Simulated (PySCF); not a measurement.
**How methods differ on the ionisation energy of Ra⁸⁰⁺**

Ra⁸⁰⁺ [He] 2s2 2p4 [2p1/2^2 2p3/2^2, M_J = 2] → Ra⁸¹⁺ [He] 2s2 2p3 [2p1/2^2 2p3/2^1, M_J = 3/2], as a difference of total energies. All numbers are calculated (PySCF 2.14, the two-component X2C-1e Hamiltonian, in an uncontracted even-tempered set (16 s from 74 bohr⁻², ratio 2.4; 13 p from 97 bohr⁻², ratio 2.4; 5 d from 320 bohr⁻², ratio 2.6; 4 f from 480 bohr⁻², ratio 2.6)). Correlated levels: nothing frozen; the 22 highest virtual spinors dropped. "Screened" scales the spin-orbit matrix elements by Boettger's factors to mimic the two-electron term; Breit and QED terms are absent.

```tsv
method	ionisation energy (eV)
GHF (spin-free)	24591.5
GMP2 (spin-free)	24593.4
GHF (screened spin-orbit)	23775.3
GMP2 (screened spin-orbit)	23776.0
```

For this ion Breit and QED terms and the two-electron picture change, all absent here, outweigh the correlation shift from GHF to GMP2.

The spin-free rows relax to the high-spin LS determinant and lack the spin-orbit shift.

The labels give the starting determinants; with spin-orbit coupling the two ends relaxed to ⟨J²⟩ = 6.00, ⟨L²⟩ = 3.34, ⟨S²⟩ = 1.39 and ⟨J²⟩ = 3.75, ⟨L²⟩ = 2.65, ⟨S²⟩ = 1.45.

For comparison: 23750 ± 150 eV (theoretical estimate listed by NIST; NIST Atomic Spectra Database, ionization energies).
